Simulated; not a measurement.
A set of 12 reactions (hydrolysis), with CCSD(T)/CBS values in kJ/mol:

```tsv
reaction	ΔE
`NB(O)O[SiH3]` + H₂O → `OB(O)O[SiH3]` + NH₃	-32.9
`C[SiH2]C[SiH2]O` + H₂O → `OC[SiH2]O` + `C[SiH3]`	126.9
`C#CC(O)Cl` + H₂O → `OC(O)Cl` + `C#C`	18.9
`CC[SiH2]C#N` + H₂O → `CC[SiH2]O` + `C#N`	-39.9
`BBCC` + H₂O → `CCBO` + BH₃	-141.8
`NB(O)O[SiH3]` + H₂O → `NB(O)O` + `O[SiH3]`	9.2
`O[SiH2][GeH2][SH]` + H₂O → `[OH][GeH2][SH]` + `O[SiH3]`	-19.5
`C=C([SiH3])CC` + H₂O → `C=C(O)[SiH3]` + `CC`	43.5
`B[C](C)([AlH2])[SiH3]` + H₂O → `C[C](O)([AlH2])[SiH3]` + BH₃	187.6
`C=C[SiH2][SiH](F)F` + H₂O → `O[SiH](F)F` + `C=C[SiH3]`	-134.0
`CCOC(F)(F)F` + H₂O → `CCO` + `OC(F)(F)F`	19.7
`C=C(I)BC` + H₂O → `CBO` + `C=CI`	-105.2
```

Gas-phase electronic energies from the program, PBE0-D4/def2-TZVP geometries. CCSD(T)/CBS is the MP2 limit (def2-TZVPP, def2-QZVPP) plus CCSD(T) − MP2 in def2-TZVPP, frozen cores. This one scheme is used for every species. DFT in def2-TZVPP. B3LYP here is the variant with VWN-RPA as its local correlation; programs differ in this. def2 core potentials past Kr. For Ge, I outer-core shells are correlated without core-valence functions, which leaves a few kJ/mol of doubt a bond. Scalar relativity is left out up to krypton. Each species was taken in one conformer, which may not be the lowest. Close contacts that the SMILES don't draw, and that count in the energies: H···Al 2.01 Å in `B[C](C)([AlH2])[SiH3]`.

Problem. Give the mean, mean absolute and largest difference (level minus CCSD(T)/CBS, kJ/mol) for: PBE-D4, PBE0-D4, B3LYP-D4, ωB97X-V, PBE, r2SCAN, B3LYP, HF/def2-TZVPP, SCS-MP2/def2-TZVPP, CCSD(T)/def2-TZVPP, SCS-MP2/def2-QZVPP, HF/CBS(def2), MP2/CBS(def2), CCSD/CBS(def2). (An estimate is asked.)

Solution. The program gave:
```
             level   mean  mean absolute  largest
            PBE-D4    1.0            9.0     23.3
           PBE0-D4    0.7            6.3     14.2
          B3LYP-D4   -5.6            6.0    -17.0
           ωB97X-V   -7.2            7.3    -15.7
               PBE   -3.0           10.0    -25.6
            r2SCAN   -5.2            6.6    -21.0
             B3LYP  -11.9           11.9    -26.2
     HF/def2-TZVPP  -20.0           20.0    -48.3
SCS-MP2/def2-TZVPP   -6.8            6.9    -16.6
CCSD(T)/def2-TZVPP   -4.3            4.3     -6.9
SCS-MP2/def2-QZVPP   -4.4            4.8    -13.4
      HF/CBS(def2)  -19.7           19.7    -47.2
     MP2/CBS(def2)    2.6            4.9     10.5
    CCSD/CBS(def2)   -1.8            1.8     -5.8
```

The largest T1 diagnostic in the set is 0.014, for `C#N` (customary mark 0.02).

CCSD(T)/CBS is a level of theory with its own doubt, and the functionals carry their triple-zeta basis error, so these figures describe this set and don't rank the functionals.

Wall times of runs on species here (3 to 15 atoms): PBE-D4/def2-TZVPP single point (34 runs), 0.25 to 6.5 s each on 2 to 4 threads, plus one NVIDIA H100 GPU for 3 of the runs; wB97X-V/def2-TZVPP single point (34 runs), 0.5 to 15 s each on 2 to 4 threads, plus one NVIDIA H100 GPU for 3 of the runs; PBE0-D4/def2-TZVP relaxation (34 runs), 0.8 to 57 s each on 2 to 4 threads, plus one NVIDIA H100 GPU for 3 of the runs; PBE0-D4/def2-TZVP vibrational analysis (29 runs), 0.8 s to 4 min each on 2 to 4 threads, plus one NVIDIA H100 GPU for one of the runs. They ran on various AMD EPYC, Arm Neoverse and Intel Xeon processors (where recorded). Some hosts and some GPUs were shared, and the program was a development build.
